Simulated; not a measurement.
A nudged elastic band was laid between two geometries of CH$_{4}$OSiTe (8 atoms, charge 0, multiplicity 1).

Method: RKS PBE-D4/def2-SVP.

| Property | Result |
| --- | --- |
| movable images | 9 |
| climbing image | yes |
| spring | 5.0 eV/Å² |
| optimiser | quadratic models (default) |
| start path | through a guess of the saddle point |
| force threshold | 0.05 eV/Å |
| iteration limit | 60 |
| end points | relaxed |

Image 0:

```xyz
8
Properties=species:S:1:pos:R:3
Te -1.215 1.993 -0.541
C 0.222 0.695 0.469
O -0.299 -0.335 1.352
Si 0.537 -1.058 0.029
H -1.645 0.809 -1.658
H 0.992 1.343 0.933
H 1.802 -1.778 0.370
H -0.301 -1.727 -1.011
```

Image 10:

```xyz
8
Properties=species:S:1:pos:R:3
Te -1.096 1.358 -1.434
C 0.133 0.511 0.157
O -0.484 -0.451 1.051
Si 0.693 -1.237 0.071
H -1.968 2.323 -0.362
H 0.712 1.300 0.674
H 1.919 -1.708 0.781
H 0.183 -2.152 -0.994
```

Q: Which bonds break or form, and what moves?

A: No bond is made or broken. The dihedral H5–Te1–C2–O3 goes from -76 to 73°.

Q: What energy profile does the band end with?

A: The run converged. The highest image is number 7 of 0 to 10, 1.6 kcal/mol above the first end and 2.2 kcal/mol above the last; the last end lies 0.5 kcal/mol below the first. A vibrational analysis at the climbing image gives one clearly imaginary mode, 136i cm⁻¹: a first-order saddle point.

| image | path coordinate (Å) | energy (kcal/mol) | dihedral H5–Te1–C2–O3 (°) |
| --- | --- | --- | --- |
| 0 | 0.00 | 0.0 | -76 |
| 1 | 0.42 | 0.2 | -96 |
| 2 | 0.85 | 0.6 | -116 |
| 3 | 1.27 | 0.8 | -137 |
| 4 | 1.70 | 0.9 | -156 |
| 5 | 2.12 | 1.1 | -175 |
| 6 | 2.55 | 1.5 | 167 |
| 7 | 2.97 | 1.6 | 147 |
| 8 | 3.49 | 1.1 | 121 |
| 9 | 4.02 | 0.0 | 96 |
| 10 | 4.54 | -0.5 | 73 |

Q: What is the geometry of the highest image?

A: 
```xyz
8
Properties=species:S:1:pos:R:3:forces:R:3
Te -1.777 1.138 -0.905 0.01 0.01 0.00
C -0.031 0.441 0.243 -0.01 -0.01 0.01
O -0.339 -0.523 1.274 0.00 0.01 0.00
Si 0.692 -1.242 0.084 0.01 -0.01 -0.01
H -1.106 2.670 -1.093 -0.01 0.00 0.00
H 0.549 1.320 0.588 0.00 0.00 0.00
H 2.060 -1.611 0.563 0.00 0.00 0.00
H 0.044 -2.250 -0.809 0.00 0.00 0.00
```

Q: What are the harmonic wavenumbers there?

A: 136i, 147, 228, 373, 535, 555, 626, 652, 704, 756, 904, 959, 1037, 1170, 2056, 2185, 2218, 3032 cm⁻¹.

The band took 14 iterations and of the order of 6 core-minutes.

Time of the run: 3.4 min on 2 threads of Arm Neoverse V1 (shared host), peak memory 0.13 GiB.
